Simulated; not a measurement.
Reaction (formal exchange of groups at a C–B bond): `OB([SiH3])C(F)Cl` + `FC(F)F` → `FC(Cl)C(F)(F)F` + `OB[SiH3]`

Computed with an electronic-structure code on PBE0-D4/def2-TZVP structures; ΔE is electronic, products minus reactants. CCSD(T)/CBS adds triple-zeta CCSD(T) − MP2 to the extrapolated MP2 energy (def2 sets, frozen cores). This one scheme is used for every species. One conformer a species, not always the lowest.

| species | CCSD(T)/CBS(def2) energy (Eh) |
| --- | --- |
| `OB([SiH3])C(F)Cl` | -989.70449 |
| `FC(F)F` | -338.02896 |
| `FC(Cl)C(F)(F)F` | -935.64258 |
| `OB[SiH3]` | -392.07510 |

Task: Work out ΔE.

Result: ΔE = (-935.64258) + (-392.07510) − (-989.70449) − (-338.02896) = 0.01577 Eh = +9.9 kcal/mol.

Largest T1 diagnostic among the species: 0.014.

The D4 term adds +0.9 kcal/mol with B3LYP and +0.5 kcal/mol with PBE0; it sums over pairs of atoms, weighted by their polarisabilities, and B3LYP, whose exchange is more repulsive, gets the larger term. In def2-TZVPP, CCSD(T) changes the Hartree–Fock value by +1.2 kcal/mol (the triples alone add +0.2 kcal/mol) and MP2 changes it by +1.9 kcal/mol.

B3LYP here is the variant with VWN-RPA as its local correlation; programs differ in this.

Wall times of runs on species here (5 to 11 atoms): PBE0-D4/def2-TZVPP single point (4 runs), 0.65 to 4.1 s each; CCSD(T)/def2-TZVPP single point (4 runs), 4.3 s to 4.5 min each. They ran on 2 to 4 threads of various Arm Neoverse and Intel Xeon processors. The hosts were shared, so the times are rough. The program was a development build.
